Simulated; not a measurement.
Consider the ligand exchange at a B–C bond: `FB(Cl)CCl` + HCl → `FB(Cl)Cl` + `CCl`.

Gas-phase electronic energies from the program, PBE0-D4/def2-TZVP geometries. CBS: MP2 limit from def2 TZ/QZ plus the TZ coupled-cluster correction, frozen cores. This one scheme is used for every species. Functionals use def2-TZVPP. One conformer a species, not always the lowest.

(1) Is it downhill or uphill in electronic energy at CCSD(T)/CBS, and by how much? (Estimate.)

(2) What do these levels give: r2SCAN0-D4, CAM-B3LYP-D4, r2SCAN0, CCSD/def2-SVP, HF/def2-TZVPP, CCSD(T)/def2-TZVPP? (Best estimate.)

Largest T1 diagnostic among the species: 0.012.

Answers

(1) The calculation gave: Downhill: ΔE = -76.0 kJ/mol.

(2) Computed: r2SCAN0-D4 -81.3, CAM-B3LYP-D4 -77.7, r2SCAN0 -82.3, CCSD/def2-SVP -82.4, HF/def2-TZVPP -83.1, CCSD(T)/def2-TZVPP -75.4 kJ/mol.

The D4 term adds +3.9 kJ/mol with B3LYP and +2.3 kJ/mol with PBE0; it sums over pairs of atoms, weighted by their polarisabilities, and B3LYP, whose exchange is more repulsive, gets the larger term. At CCSD(T), def2-SVP lies −6.5 kJ/mol from the extrapolated value and def2-TZVPP +0.6 kJ/mol. Leaving LDA and LC-ωPBE aside and taking each functional with its dispersion term where it has one, the values, not all of them listed here, spread over 5.0 kJ/mol, from B97M-V to BLYP-D4. LDA lies +5.0 kJ/mol from PBE without D4.

B3LYP here is the variant with VWN-RPA as its local correlation; programs differ in this.

Wall-clock times of runs on species here (2 to 7 atoms): CCSD(T)/def2-SVP single point (4 runs), 0.1 to 3.9 s each; CAM-B3LYP-D4/def2-TZVPP single point (4 runs), 0.25 to 8 s each; CCSD(T)/def2-TZVPP single point (4 runs), 0.25 s to 2.1 min each; PBE0-D4/def2-TZVP vibrational analysis (4 runs), 1.5 s to 2.5 min each. They ran on 2 to 4 threads of Arm Neoverse V1 (where recorded). Some hosts were shared, so the times are rough. The program was a development build.
